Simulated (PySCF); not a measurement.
CH$_{3}$Cl$_{2}$Sn (SMILES [CH3][Sn+]([Cl])[Cl]), charge +1, singlet, geometry from GFN2-xTB (such geometries of metal compounds can be far from the true shape) (all electrons, no relativity).

PySCF was given this input:
```python
from pyscf import gto, scf, dft

mol = gto.Mole()
mol.atom = '''
    Sn   -0.19562097   -0.15051911   -0.04064881
    C    -1.95684416   -1.50138440   -0.40790968
    H    -1.58957427   -2.32720101   -1.02106121
    H    -2.71327806   -0.90388889   -0.91930775
    H    -2.28908326   -1.84854075    0.57286282
    Cl   -0.09059780    2.05228167   -0.65606618
    Cl    1.74436539   -0.78087621    1.00003116
'''
mol.basis = 'sto-3g'
mol.charge = 1
mol.verbose = 4
mol.build()

mf = dft.RKS(mol)
mf.xc = 'blyp'
mf.disp = 'd3zero'
mf.kernel()
mf.analyze()
```

**Question.** Estimate the nuclear repulsion energy that BLYP-D3ZERO/STO-3G run with PySCF returns for this input.

**Answer.** 581.5295 Eh

**Question.** What HOMO-LUMO gap does BLYP-D3ZERO/STO-3G give?

**Answer.** 3.80 eV

**Question.** What total energy does BLYP-D3ZERO/STO-3G give?

**Answer.** -6914.762302 Ha

**Question.** Predict the number of basis functions from BLYP-D3ZERO/STO-3G.

**Answer.** 53

**Question.** What is the computed HOMO energy (BLYP-D3ZERO/STO-3G)?

**Answer.** -11.41 eV
